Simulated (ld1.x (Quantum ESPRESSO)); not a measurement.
**Building the TM potential for manganese (Mn) (PBE, scalar-relativistic).**

The input file (ld1.x (Quantum ESPRESSO) 7.5):

```
&input
   title='Mn', zed=25., rel=1, dft='PBE', iswitch=3,
   config='[Ar] 3d5 4s2 4p0',
   nld=3, rlderiv=2.70, eminld=-6.0, emaxld=5.0, deld=0.02
 /
 &inputp
   pseudotype=2, tm=.true., lloc=0,
   nlcc=.false.,
   file_pseudopw='Mn.UPF', file_wfcaegen='ae.wfc', file_wfcncgen='nc.wfc', file_beta='beta', file_chi='chi'
 /
3
3P  2  1   6.00   0.00  1.15  1.15  0.0
3D  3  2   5.00   0.00  1.05  1.05  0.0
4S  1  0   2.00   0.00  2.50  2.50  0.0
 &test
   configts(1)='3p6 3d5 4s2 4p0'
 /
```

Command:

```bash
ld1.x < Mn.in > Mn.out
```

Output (shortened: banner, matrices, multipoles, cross overlaps and the repeated all-electron block are left out):

```
Program LD1 v.7.5
     --------------------------- All-electron run ----------------------------

     Mn
     scalar relativistic calculation

     atomic number is 25.00
     dft =PBE   lsd =0 sic =0 latt =0  beta=0.20 tr2=1.0E-14
     Exchange-correlation= PBE
                           (   1   4   3   4   0   0   0)
     mesh =1187 r(mesh) = 100.09544 a.u. xmin = -7.00 dx = 0.01250
     1 Ry =  13.60569312 eV, c = 137.03599908

     n l     nl                  e(Ry)          e(Ha)          e(eV)
     1 0     1S 1( 2.00)      -472.5632      -236.2816     -6429.5493
     2 0     2S 1( 2.00)       -54.6792       -27.3396      -743.9485
     2 1     2P 1( 6.00)       -46.3180       -23.1590      -630.1890
     3 0     3S 1( 2.00)        -6.3120        -3.1560       -85.8792
     3 1     3P 1( 6.00)        -4.0125        -2.0063       -54.5931
     3 2     3D 1( 5.00)        -0.4977        -0.2488        -6.7709
     4 0     4S 1( 2.00)        -0.3753        -0.1877        -5.1069
     4 1     4P 1( 0.00)        -0.1007        -0.0504        -1.3704

     final scf error:  4.0E-15 reached in  30 iterations

     Etot =   -2316.594182 Ry,   -1158.297091 Ha,  -31518.869530 eV

     Ekin =    2342.158424 Ry,    1171.079212 Ha,   31866.688766 eV
     Encl =   -5530.002709 Ry,   -2765.001355 Ha,  -75239.519833 eV
     Eh   =     975.096519 Ry,     487.548260 Ha,   13266.864008 eV
     Exc  =    -103.846416 Ry,     -51.923208 Ha,   -1412.902472 eV

     normalization and overlap integrals

     s(1S/1S) =  1.000000  <r> =   0.0609  <r2> =    0.0050  r(max) =   0.0400
     s(2S/2S) =  1.000000  <r> =   0.2794  <r2> =    0.0922  r(max) =   0.2331
     s(2P/2P) =  1.000000  <r> =   0.2471  <r2> =    0.0751  r(max) =   0.1885
     s(3S/3S) =  1.000000  <r> =   0.8515  <r2> =    0.8370  r(max) =   0.7361
     s(3P/3P) =  1.000000  <r> =   0.9042  <r2> =    0.9647  r(max) =   0.7547
     s(3D/3D) =  1.000000  <r> =   1.2233  <r2> =    2.0288  r(max) =   0.7642
     s(4S/4S) =  1.000000  <r> =   3.0940  <r2> =   11.1372  r(max) =   2.5058
     s(4P/4P) =  1.000000  <r> =   4.5354  <r2> =   24.7127  r(max) =   3.4251

     ------------------------ End of All-electron run ------------------------

     --------------------- Generating NC pseudopotential ---------------------

      Generating local pot.: lloc=0, matching radius rcloc =   2.5000

      Wfc   3P  rcut= 1.140  Using Troullier-Martins method

      Wfc   3D  rcut= 1.058  Using Troullier-Martins method

     ------------------- End of pseudopotential generation -------------------

     Computing logarithmic derivative in   2.68423

       Warning: n=2, l=1 expected 0 nodes, found 1
       Setting wfc to zero for this iteration
       (This warning will only be printed once per wavefunction)

     Message from routine run_pseudo:
     Warning: convergence not achieved
     Computing logarithmic derivative in   2.68423
     Computing the partial wave expansion
       no projector for channel:   0
     R is outside the sphere for l=    1 j= 0.00
     R is outside the sphere for l=    2 j= 0.00

     ---------------------- Testing the pseudopotential ----------------------

     Mn
     scalar relativistic calculation

     atomic number is 25.00   valence charge is 13.00
     dft =PBE   lsd =0 sic =0 latt =0  beta=0.20 tr2=1.0E-14
     mesh =1187 r(mesh) = 100.09544 xmin = -7.00 dx = 0.01250

     n l     nl             e AE (Ry)        e PS (Ry)    De AE-PS (Ry)
     2 1     3P   1( 6.00)       -4.01252       -4.01256        0.00004
     3 2     3D   1( 5.00)       -0.49765       -0.49764       -0.00001
     1 0     4S   1( 2.00)       -0.37535       -0.37535        0.00000
     3 1     4P   1( 0.00)       -0.10072       -0.06600       -0.03472  !

     eps = 1.6E-10  iter =201

     Etot =   -2316.594182 Ry,   -1158.297091 Ha,  -31518.869530 eV
     Etotps =  -146.415246 Ry,     -73.207623 Ha,   -1992.080910 eV

     Ekin =      98.861094 Ry,      49.430547 Ha,    1345.073701 eV
     Encl =    -212.244147 Ry,    -106.122074 Ha,   -2887.728733 eV
     Ehrt =     124.404082 Ry,      62.202041 Ha,    1692.603768 eV
     Ecxc =     -17.715109 Ry,      -8.857554 Ha,    -241.026335 eV
     Epseu=    -139.721166 Ry,     -69.860583 Ha,   -1901.003312 eV

     ---------------------- End of pseudopotential test ----------------------
```

Generation and configuration tests took about 4.1 s on one core of a shared server CPU.
